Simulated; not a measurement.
Results of a calculation; reference values are marked as such.
Species: the nobelium ion No29+. Configuration: [Xe] 4f14 5d5 (the NIST ground configuration).

Code: a radial shooting solver on a logarithmic mesh with Libxc functionals. Model: Dirac Kohn-Sham, PBE, spin-unpolarised, spherical densities, finite nucleus; open shells fill j = l - 1/2 first; Fermi nuclear charge, rms radius 5.9 fm (estimated from 0.836 A^(1/3) + 0.57 fm).

Energy parts (eV):
| part | energy |
|---|---|
| total | -990909.24 |
| kinetic | 1297091.68 |
| electron-nucleus | -2573917.51 |
| Hartree | 300847.63 |
| exchange-correlation | -14931.04 |

Orbitals (lengths in bohr, moments of r in powers of bohr; <r^-3> diverges for s and p1/2):
orbital  occ.  eigenvalue (eV)  <1/r>      <r^2>       <r^4>  <r^-3>
1s1/2       2        -150298.1  149.4  0.0001930   1.109e-07       -
2s1/2       2        -29906.70  38.79   0.002789  0.00001418       -
2p1/2       2        -29020.66  38.91   0.001866   7.780e-06       -
2p3/2       4        -22534.64  25.71   0.003019  0.00001798   51770
3s1/2       2        -8393.672  13.92    0.01814   0.0005026       -
3p1/2       2        -7977.081  13.86    0.01607   0.0004157       -
3p3/2       4        -6440.255  10.35    0.02205   0.0007611   13480
3d3/2       4        -5786.854  10.25    0.01631   0.0004680    2423
3d5/2       6        -5496.153  9.631    0.01787   0.0005514    1743
4s1/2       2        -2838.859  5.997    0.08179    0.009549       -
4p1/2       2        -2642.765  5.899    0.08026    0.009406       -
4p3/2       4        -2216.769  4.700     0.1048     0.01587    3819
4d3/2       4        -1908.280  4.534     0.1010     0.01548   662.0
4d5/2       6        -1832.936  4.316     0.1082     0.01769   461.9
4f5/2       6        -1428.257  4.095    0.09518     0.01530   122.3
4f7/2       8        -1406.732  4.013    0.09836     0.01626   112.8
5s1/2       2        -1226.142  2.857     0.3069      0.1285       -
5p1/2       2        -1140.621  2.768     0.3190      0.1402       -
5p3/2       4        -1011.796  2.341     0.3970      0.2153    1188
5d3/2       4        -880.7584  2.196     0.4318      0.2597   195.7
5d5/2       1        -858.6303  2.120     0.4547      0.2873   137.5
6s1/2       0        -679.0907  1.613     0.9034       1.079       -
6p1/2       0        -639.4548  1.562     0.9563       1.214       -
6p3/2       0        -586.6138  1.380      1.132       1.695   500.7

The highest occupied level is 5d5/2 at -858.63 eV. The electron density at the nucleus is 1.449e+07 e/bohr^3. For comparison, the ionisation energy in NIST's Atomic Spectra Database is 875 eV (theoretical). In exact Kohn-Sham theory the highest level is minus the ionisation energy, but local and semilocal functionals leave it too shallow, through self-interaction and a potential that decays too fast; potentials with the right tail come closer. The density falls to 0.001 e/bohr^3 at r = 1.46 bohr. Summed over all electrons, <r^2> = 8.528 bohr^2, which gives a Langevin (diamagnetic) susceptibility term of -6.75 x 10^-6 cm^3/mol.

Beside tabulated values, note that spin-unpolarised runs miss the spin-polarisation part of the exchange energy of open shells.

The run behind this needed 0.17 s of wall time on one thread (processor not recorded).
